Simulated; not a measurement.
The numbers below are computed, except where a source is named.
Species: Ra+. Configuration: [Rn] 7s1.

Code: a radial shooting solver on a logarithmic mesh with Libxc functionals. Model: Dirac Kohn-Sham, BLYP, spin-unpolarised, spherical densities, finite nucleus; Fermi nuclear charge, rms radius 5.7211 fm.

Energy parts (hartree):
total: -25039.7345
kinetic: 29962.2528
electron-nucleus: -63991.3158
Hartree: 9431.9303
exchange-correlation: -442.6018

Orbitals (lengths in bohr, moments of r in powers of bohr):
orbital  occ.  eigenvalue (hartree)   <1/r>      <r^2>       <r^4>
1s1/2       2             -3818.784   113.4  0.0002965   2.477e-07
2s1/2       2             -701.3165   28.42   0.004399  0.00003436
2p1/2       2             -675.8125   28.39   0.003055  0.00001987
2p3/2       4             -562.7809   21.65   0.004226  0.00003508
3s1/2       2             -174.0731   10.38    0.02844    0.001227
3p1/2       2             -162.3754   10.30    0.02565    0.001048
3p3/2       4             -136.6481   8.523    0.03185    0.001588
3d3/2       4             -117.6169   8.426    0.02404    0.001019
3d5/2       6             -112.2806   8.052    0.02570    0.001150
4s1/2       2             -42.83227   4.439     0.1336     0.02564
4p1/2       2             -37.61522   4.331     0.1340     0.02642
4p3/2       4             -31.06484   3.719     0.1629     0.03884
4d3/2       4             -22.61410   3.533     0.1647     0.04219
4d5/2       6             -21.39726   3.402     0.1742     0.04708
4f5/2       6             -10.33432   3.112     0.1749     0.05620
4f7/2       8             -10.03180   3.062     0.1799     0.05939
5s1/2       2              -9.05839   1.927     0.6001      0.5086
5p1/2       2              -7.11440   1.814     0.6628      0.6332
5p3/2       4              -5.67555   1.590     0.8107      0.9494
5d3/2       4              -2.84842   1.352      1.093       1.849
5d5/2       6              -2.64435   1.303      1.164       2.102
6s1/2       2              -1.47567  0.7855      3.144       14.36
6p1/2       2              -0.96054  0.6818      4.115       25.56
6p3/2       4              -0.75168  0.5920      5.290       42.59
6d3/2       0              -0.22855  0.3596      14.49       363.4
6d5/2       0              -0.21665  0.3439      15.73       426.2
7s1/2       1              -0.28251  0.2917      20.69       626.2
7p1/2       0              -0.18800  0.2361      31.31        1450
7p3/2       0              -0.16387  0.2127      38.42        2164

The highest occupied level is 7s1/2 at -7.688 eV. Summed over all electrons, <r^2> = 79.39 bohr^2, which gives a Langevin (diamagnetic) susceptibility term of -62.9 x 10^-6 cm^3/mol. The density falls to 0.001 e/bohr^3 at r = 4.79 bohr.

Run on one thread of a shared host, so times are rough (Arm Neoverse N1): 0.25 s of CPU time, 0.25 s wall, 14 iterations on 2398 mesh points.
